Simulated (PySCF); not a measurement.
Ionisation energy of No(78+) by level of theory

No(78+) [Ar] 3d6 [3d3/2^4 3d5/2^2, M_J = 4] → No(79+) [Ar] 3d5 [3d3/2^4 3d5/2^1, M_J = 5/2], as a difference of total energies. Calculation: PySCF 2.14, in an uncontracted even-tempered set (15 s from 31 bohr⁻², ratio 2.8; 13 p from 41 bohr⁻², ratio 2.8; 8 d from 41 bohr⁻², ratio 2.8; 3 f from 140 bohr⁻², ratio 3); the two-component X2C-1e Hamiltonian. Correlated levels: [Ne] frozen; the 70 highest virtual spinors dropped. "Screened" scales the spin-orbit matrix elements by Boettger's factors to mimic the two-electron term; Breit and QED terms are absent.

```
                    method  ionisation energy (eV)
           GHF (spin-free)                 10577.1
          GMP2 (spin-free)                 10578.2
 GHF (screened spin-orbit)                 10473.0
GMP2 (screened spin-orbit)                 10472.8
```

Breit and QED terms and the two-electron picture change are absent.

The spin-free rows relax to the high-spin LS determinant and lack the spin-orbit shift.

The labels give the starting determinants; with spin-orbit coupling the two ends relaxed to ⟨J²⟩ = 20.00, ⟨L²⟩ = 14.21, ⟨S²⟩ = 2.79 and ⟨J²⟩ = 8.75, ⟨L²⟩ = 7.53, ⟨S²⟩ = 2.71.

For comparison: 10470 ± 120 eV (theoretical estimate listed by NIST; NIST Atomic Spectra Database, ionization energies).
